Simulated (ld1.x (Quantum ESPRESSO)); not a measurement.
## A failed generation for Am

Input:

```
&input
   title='Am', zed=95., rel=1, dft='PBESOL', iswitch=3,
   config='[Rn] 5f7 6d1 7s1 7p0',
   nld=4, rlderiv=5.85, eminld=-6.0, emaxld=5.0, deld=0.02
 /
 &inputp
   pseudotype=3, tm=.true., lloc=-2, rcloc=5.38,
   nlcc=.true., rcore=1.65,
   which_augfun='PSQ', rmatch_augfun=1.05,
   file_pseudopw='Am.UPF', file_wfcaegen='ae.wfc', file_wfcncgen='nc.wfc', file_beta='beta', file_chi='chi', file_wfcusgen='us.wfc'
 /
8
6S  1  0   2.00   0.00  2.10  2.40  0.0
7S  2  0   1.00   0.00  2.10  2.40  0.0
6P  2  1   6.00   0.00  2.95  3.40  0.0
7P  3  1   0.00   0.00  2.95  3.40  0.0
6D  3  2   1.00   0.00  3.70  4.65  0.0
6D  3  2   0.00   0.50  3.70  4.65  0.0
5F  4  3   7.00   0.00  1.45  1.85  0.0
5F  4  3   0.00   0.25  1.45  1.85  0.0
 &test
   configts(1)='5f7 6s2 6p6 6d1 7s1 7p0'
 /
```

```bash
ld1.x < Am.in > Am.out
```

End of the output:

```
       Zero norm: self consistency problem; state:  5 (l=  0, j=0.0)
       Zero norm: self consistency problem; state:  3 (l=  1, j=0.0)
       Zero norm: self consistency problem; state:  4 (l=  2, j=0.0)

 %%%%%%%%%%%%%%%%%%%%%%%%%%%%%%%%%%%%%%%%%%%%%%%%%%%%%%%%%%%%%%%%%%%%%%%%%%%%%%
     Error in routine chargeps (1):
     negative rho
 %%%%%%%%%%%%%%%%%%%%%%%%%%%%%%%%%%%%%%%%%%%%%%%%%%%%%%%%%%%%%%%%%%%%%%%%%%%%%%

     stopping ...
```

Problem. Why did it fail, and what change makes it run?

Solution. The run stopped because the pseudo-density turned negative during the self-consistent test, most likely because a state had been found with a wrong node count and its wave set to zero before. A run that differs only in the following succeeds: local potential all-electron potential smoothed inside 2.90 bohr (lloc = -2). Other answers can fit too; this one was computed.

Time and hardware: of two timed runs behind this (1 unconverged or failed), the shorter lasted 0.79 s of wall time and the longer 3.5 s, on one thread (processor not recorded). The version of Quantum ESPRESSO was 7.5.
